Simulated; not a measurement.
Species: Np0.5+. Configuration: [Rn] 5f2.5 6d2 7s2 (fractional occupations, a model configuration). All-electron calculation, Dirac Kohn-Sham, PBE, spin-unpolarised, spherical densities, point nucleus; open shells are shared between the two j in proportion to 2j + 1. Program: a radial shooting solver on a logarithmic mesh with Libxc functionals.

Radial electron density D(r) = 4 pi r^2 rho(r):

| r (bohr) | D(r) (e/bohr) |
|---|---|
| 0.000631 | 13.49 |
| 0.0007405 | 16.72 |
| 0.000862 | 20.42 |
| 0.001012 | 25.11 |
| 0.001187 | 30.72 |
| 0.001393 | 37.38 |
| 0.001635 | 45.17 |
| 0.001903 | 53.68 |
| 0.002233 | 63.81 |
| 0.002621 | 75.04 |
| 0.003076 | 87.16 |
| 0.003609 | 99.78 |
| 0.004202 | 111.7 |
| 0.004931 | 123.5 |
| 0.005787 | 133.5 |
| 0.006791 | 140.9 |
| 0.007905 | 144.7 |
| 0.009277 | 144.9 |
| 0.01089 | 141.4 |
| 0.01278 | 135.6 |
| 0.01499 | 129.8 |
| 0.01745 | 127.0 |
| 0.02048 | 129.5 |
| 0.02404 | 139.0 |
| 0.02821 | 154.0 |
| 0.0331 | 169.7 |
| 0.03853 | 179.4 |
| 0.04522 | 178.8 |
| 0.05307 | 167.5 |
| 0.06227 | 152.7 |
| 0.07308 | 145.8 |
| 0.08508 | 152.5 |
| 0.09984 | 168.0 |
| 0.1172 | 175.7 |
| 0.1375 | 162.6 |
| 0.1613 | 133.9 |
| 0.1878 | 112.1 |
| 0.2204 | 110.7 |
| 0.2587 | 123.2 |
| 0.3035 | 125.7 |
| 0.3562 | 105.5 |
| 0.4147 | 75.86 |
| 0.4866 | 52.37 |
| 0.5711 | 42.97 |
| 0.6702 | 39.48 |
| 0.7865 | 33.47 |
| 0.9156 | 25.32 |
| 1.074 | 17.96 |
| 1.261 | 13.45 |
| 1.48 | 10.51 |
| 1.723 | 7.959 |
| 2.021 | 5.426 |
| 2.372 | 3.500 |
| 2.784 | 2.299 |
| 3.267 | 1.564 |
| 3.803 | 1.047 |
| 4.463 | 0.6019 |
| 5.237 | 0.2849 |
| 6.146 | 0.1074 |
| 7.212 | 0.03102 |
| 8.396 | 0.007099 |
| 9.853 | 0.001054 |
| 11.56 | 0.0001043 |

D(r) has 4 maxima, at r = 0.00863, 0.0414, 0.115, 0.287 bohr, and minima at 0.0177, 0.0731, 0.205 bohr, inside which lie 2.07, 10.89, 30.16 electrons.

Timing: the calculation behind this took 0.23 s of wall time on one thread (processor not recorded).
